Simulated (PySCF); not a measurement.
Method: PBE-D3(BJ)/def2-TZVP // BP86-D3(BJ)/def2-SVP run with PySCF 2.14.0. Gas-phase values, no solvent. One relaxed conformer stands for a flexible species; it need not be the lowest. 

Reference species: [Mo(NH2)6] (neutral, multiplicity 1).

- HOMO = -4.91 eV
- mean distance from the central atom to its bonded neighbours = 2.002 Å
- LUMO = -2.45 eV

Changed species: [Mo(CH3)6] (6 of 6 NH2 replaced by CH3; the reference has 0 of 6 NH2 replaced by CH3).

Task: What does the change do to the HOMO, mean distance from the central atom to its bonded neighbours and LUMO?

Result: the HOMO falls by 0.94 eV, to -5.85 eV; the mean distance from the central atom to its bonded neighbours rises by 0.157 Å, to 2.159 Å; the LUMO falls by 0.59 eV, to -3.04 eV.
